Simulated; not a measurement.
Results of a calculation; reference values are marked as such.
All-electron atom: the hassium ion Hs2.75+ in [Rn] 5f14 6d4.25 7s1 (fractional occupations, a model configuration). Level of theory: scalar-relativistic Kohn-Sham, PBE, spin-unpolarised, spherical densities, finite nucleus; Fermi nuclear charge, rms radius 5.97 fm (estimated from 0.836 A^(1/3) + 0.57 fm) (a radial shooting solver on a logarithmic mesh with Libxc functionals).

Normalised radial functions P(r) = r R(r), r in bohr:

r,5p,6s,6d
0.001591,0.0234,0.1553,0.0001
0.002157,0.0369,0.1707,0.0002
0.002946,0.0585,0.1802,0.0004
0.003993,0.0907,0.1780,0.0008
0.005455,0.1396,0.1567,0.0017
0.007393,0.2071,0.1098,0.0037
0.0101,0.2976,0.0297,0.0080
0.01369,0.3985,-0.0760,0.0164
0.0187,0.4869,-0.1894,0.0330
0.02534,0.5026,-0.2560,0.0613
0.03462,0.3655,-0.2107,0.1060
0.04692,0.0308,-0.0182,0.1595
0.06411,-0.4329,0.2517,0.1985
0.08688,-0.6927,0.3539,0.1711
0.1187,-0.3641,0.0747,0.0306
0.1609,0.4728,-0.3845,-0.1739
0.2198,0.9735,-0.4054,-0.2694
0.2978,0.2726,0.2377,-0.0793
0.4036,-1.0689,0.6942,0.2743
0.5514,-1.6238,0.0975,0.3896
0.7473,-1.0624,-0.9065,0.0416
1.021,-0.3523,-1.1929,-0.5075
1.384,-0.0606,-0.7406,-0.8220
1.89,-0.0043,-0.2458,-0.7700
2.562,-0.0001,-0.0439,-0.4926
3.5,0.0000,-0.0033,-0.2057
4.743,0.0000,-0.0001,-0.0529
6.48,0.0000,0.0000,-0.0064

5p: eigenvalue -438.28 eV, 3 radial nodes at r = 0.0480, 0.137, 0.317 bohr, <r> = 0.560 bohr, 90 % of the charge inside 0.793 bohr. 6s: eigenvalue -133.28 eV, 5 radial nodes at r = 0.0111, 0.0479, 0.125, 0.271, 0.567 bohr, <r> = 1.02 bohr, 90 % of the charge inside 1.44 bohr. 6d: eigenvalue -31.199 eV, 3 radial nodes at r = 0.124, 0.319, 0.766 bohr, <r> = 1.82 bohr, 90 % of the charge inside 2.70 bohr.

Timing: the calculation behind this took 0.27 s of wall time on one thread (processor not recorded).
